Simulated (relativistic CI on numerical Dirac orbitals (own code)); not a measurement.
## One change at a time: Rn77+

Base calculation: Dirac-Coulomb-Breit CI, separate exchange-only KLI orbitals for each configuration, model QED, unscaled Slater integrals.

Configuration list (outside the closed core 1s2): 2s²2p⁵, 2s2p⁶, 2s²2p⁴3s, 2p⁶3s, 2s²2p⁴3p, 2p⁶3p, 2s²2p⁴3d, 2p⁶3d, 2s2p⁵3s, 2s2p⁵3p, 2s2p⁵3d, 2s²2p⁴4s, 2s²2p⁴4p, 2s²2p⁴4d, 2s²2p⁴4f, 2s²2p³3s², 2s²2p³3s3p, 2s²2p⁴5s, 2s²2p³3s3d, 2s²2p⁴5p, 2s²2p³3p², 2s2p⁵4s, 2s²2p⁴5d, 2s²2p⁴5f, 2s²2p⁴5g, 2s2p⁵4p, 2s²2p³3p3d, 2s2p⁵4d, 2s2p⁵4f, 2s2p⁴3s², 2s²2p³3d², 2s2p⁴3s3p, 2s2p⁴3s3d, 2s2p⁴3p², 2s2p⁵5s, 2s2p⁴3p3d. Levels of other configurations are missing.

Variants: (1) one mean potential for all configurations. Shifts of the energy above 2s²2p⁵ ²P°3/2, in eV, for the lowest level and the first level of each name with at least 55 % of one term (blank where a level changes its place among those of its configuration and J or its character, or is not in the variant):

```
          Level     Base  Δ(1)
  2s²2p⁵ ²P°3/2      0.0   0.0
  2s²2p⁵ ²P°1/2   2818.7  -0.1
    2s2p⁶ ²S1/2   3430.7  +0.5
 2s²2p⁴3s ⁴P5/2  11445.9  -2.1
 2s²2p⁴3s ²P3/2  11459.6  -2.1
 2s²2p⁴3s ²S1/2  11528.3  -2.2
2s²2p⁴3p ²P°1/2  11698.8  -2.2
2s²2p⁴3p ⁴D°7/2  12420.2  -1.8
 2s²2p⁴3d ²D3/2  12678.0  -2.3
 2s²2p⁴3d ⁴F9/2  12777.0  -2.1
 2s²2p⁴3d ²P1/2  12794.7  -2.1
 2s²2p⁴3s ⁴P3/2  14281.5  -1.4
 2s²2p⁴3s ²P1/2  14293.5  -1.5
 2s²2p⁴3s ²D5/2  14301.0  -1.4
 2s²2p⁴3s ²D3/2  14309.6  -1.4
 2s2p⁵3s ⁴P°5/2  14805.7  -1.4
 2s2p⁵3s ²P°3/2  14840.8  -1.2
 2s2p⁵3s ²P°1/2  14922.5  -1.5
  2s2p⁵3p ²D3/2  15094.2  -1.6
2s²2p⁴3p ²F°7/2  15271.3  -1.2
 2s²2p⁴3d ⁴D1/2  15425.5  -1.5
 2s²2p⁴3d ⁴F5/2  15443.6  -1.5
```

At this charge energies of transitions that change n are usually good to better than 1 %, and those within a shell (Δn = 0) to a few per cent.

Ionisation energy from the two ground configurations alone: base 22155.9 eV. The NIST ASD value (theoretical) is 22160 eV.

LS names give the leading component of a level, which can be under half, so a name can repeat, a term be missing and a line seem to break the LS rules.

Cost: of two timed runs behind this, the shorter took 2.7 s of wall time and the longer 3.3 s, on one thread (processor not recorded).
